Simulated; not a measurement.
**Telling isomers of C2H8OSi apart by their spectra**

These gas-phase data were calculated for one isomer of C2H8OSi at B3LYP-D3(BJ)/def2-SVP (harmonic, unscaled wavenumbers; equilibrium rotational constants with average atomic masses):

```
rotational constants            : 9.791, 3.556, 2.946 GHz
all wavenumbers above 1500 cm⁻¹ : 3883, 3099, 3096, 3066, 3020, 3019, 2246, 2181
dipole moment                   : 1.63 D (PBE0/def2-TZVPD)
```

Candidates:

(1) `C[SiH](C)O`, a singlet
(2) `CC[SiH2]O`, a singlet

**Question.** Which structure fits?

**Answer.** Candidate (2). 2 modes lie between 2000 and 2380 cm⁻¹, one for each Si–H bond, while (1) has 1.

The same quantities for all candidates:

|  | rotational constants (GHz) | wavenumbers above 1500 cm⁻¹ | dipole (D) | E above the lowest, B3LYP-D3(BJ)/def2-SVP (kcal/mol) |
| --- | --- | --- | --- | --- |
| (1) | 5.979, 5.407, 3.333 | 3877, 3127, 3120, 3116, 3110, 3031, 3023, 2176 | 1.10 | 0.0 |
| (2) | 9.791, 3.556, 2.946 | 3883, 3099, 3096, 3066, 3020, 3019, 2246, 2181 | 1.63 | 12.4 |

Harmonic stretches to hydrogen usually lie a few per cent above observed fundamentals. Each candidate is one conformer. Programs: an electronic-structure code.

Timing: 6 timed runs behind this (inputs of 12 atoms) took 4.8 to 89 s of wall time each (median 14 s), on 2 threads of Intel Xeon Platinum 8488C (Sapphire Rapids). Launch command: `dft run input.yaml --threads 2 --pin off --max-ram 4350MiB --events-out events.jsonl --progress --plain --runs-dir runs`. The hosts were shared, so the times are rough. The program was a development build.
